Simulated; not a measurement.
A set of 12 reactions (ligand exchange), with CCSD(T)/CBS values in kJ/mol:

```csv
reaction,ΔE
`[SiH3][C@H]1[O][Ge@@H]1[Cl]` + `[OH][GeH2][O][SiH3]` → `[SiH3][O][GeH2][O][SiH3]` + `[Cl][GeH]1[CH2][O]1`,-99.6
`C[SiH2]BCCl` + `C[NH][AlH2]` → `C[SiH2][N](C)[AlH2]` + `BCCl`,-61.1
`F[SiH2]S[SiH](F)F` + `NC[SiH3]` → `F[SiH2]NC[SiH3]` + `F[SiH](F)S`,0.1
`CC[SiH2]C` + H₂S → `CC[SiH2]S` + CH₄,-67.7
`C[O][In]([F])[F]` + `N=C=O` → `O=C=[N][In]([F])[F]` + CH₃OH,-36.1
`C[SiH]([GeH3])C#N` + `[NH2][GeH3]` → `[GeH3][NH][GeH3]` + `C[SiH2]C#N`,9.0
`C[CH2][AlH][AlH2]` + `[AlH2][SH]` → `[AlH2][S][AlH2]` + `C[CH2][AlH2]`,-123.2
`C[O][AlH][SH]` + `[SiH3]S` → `C[O][AlH][S][SiH3]` + H₂S,-6.9
`C[SiH](C)[SnH3]` + `C#CN` → `C#C[NH][SnH3]` + `C[SiH2]C`,19.7
`C#[C][Al]([NH2])[NH2]` + `O[SiH3]` → `[NH2][Al]([NH2])[O][SiH3]` + `C#C`,-93.5
`[F][Mg][Cl]` + H–F → `[F][Mg][F]` + HCl,23.3
`O=C(O)O[SiH3]` + `N=[C]1[CH2][GeH2]1` → `[SiH3]/N=[C]1/[CH2][GeH2]1` + `O=C(O)O`,30.0
```

Program: an electronic-structure code. Geometries: PBE0-D4/def2-TZVP. ΔE: electronic, gas phase. CCSD(T)/CBS is the MP2 limit (def2-TZVPP, def2-QZVPP) plus CCSD(T) − MP2 in def2-TZVPP, frozen cores. This one scheme is used for every species. DFT in def2-TZVPP. B3LYP here is the variant with VWN-RPA as its local correlation; programs differ in this. Elements past krypton have def2 core potentials. For Ge, In, Mg, Sn outer-core shells are correlated without core-valence functions, which leaves a few kJ/mol of doubt a bond. Scalar relativity is left out up to krypton. Each species was taken in one conformer, which may not be the lowest. Close contacts that the SMILES don't draw, and that count in the energies: Cl···B 2.17 Å in `C[SiH2]BCCl`.

Problem. Give the mean, mean absolute and largest difference (level minus CCSD(T)/CBS, kJ/mol) for: PBE0-D4, B3LYP-D4, ωB97X-V, r2SCAN, PBE0, B3LYP, HF/def2-TZVPP, CCSD/def2-TZVPP, CCSD(T)/def2-TZVPP, MP2/def2-QZVPP, SCS-MP2/def2-QZVPP, HF/CBS(def2), MP2/CBS(def2), CCSD/CBS(def2). (An estimate is asked.)

Solution. The calculation gave: 
```
             level  mean  mean absolute  largest
           PBE0-D4   4.9            6.6     13.6
          B3LYP-D4  -0.6            2.8      6.9
           ωB97X-V   0.1            1.4      2.7
            r2SCAN   2.4            4.2      8.7
              PBE0   5.5            6.9     14.6
             B3LYP   0.6            3.3      8.0
     HF/def2-TZVPP  -8.1           12.6    -30.9
   CCSD/def2-TZVPP  -1.2            3.7      5.5
CCSD(T)/def2-TZVPP  -0.2            2.1      4.8
    MP2/def2-QZVPP  -3.1            3.3    -12.6
SCS-MP2/def2-QZVPP  -4.3            4.5     -9.9
      HF/CBS(def2)  -9.2           13.2    -33.0
     MP2/CBS(def2)  -2.7            3.2    -14.5
    CCSD/CBS(def2)  -1.0            2.1     -5.4
```

The largest T1 diagnostic in the set is 0.018, for `N=C=O` (customary mark 0.02).

CCSD(T)/CBS is a level of theory with its own doubt, and the functionals carry their triple-zeta basis error, so these figures describe this set and don't rank the functionals.

Wall times of runs on species here (2 to 15 atoms): PBE0-D4/def2-TZVPP single point (47 runs), 0.15 to 5.5 s each on 2 to 8 threads, plus one NVIDIA H100 GPU for one of the runs; B3LYP-D4/def2-TZVPP single point (47 runs), 0.25 to 8.5 s each on 2 to 8 threads, plus one NVIDIA H100 GPU for one of the runs; CCSD(T)/def2-QZVPP single point (11 runs), 0.75 s to 2.9 min each on 2 to 4 threads; PBE0-D4/def2-TZVP relaxation (47 runs), 0.6 s to 1.8 min each on 2 to 8 threads, plus one NVIDIA H100 GPU for one of the runs; CCSD(T)/def2-TZVPP single point (47 runs), 0.25 s to 16 min each on 2 to 8 threads, plus one NVIDIA H100 GPU for 2 of the runs; PBE0-D4/def2-TZVP vibrational analysis (39 runs), 1.2 s to 5.5 min each on 2 to 8 threads. They ran on various AMD EPYC, Arm Neoverse and Intel Xeon processors (where recorded). Some hosts and some GPUs were shared with other jobs. The program was a development build.
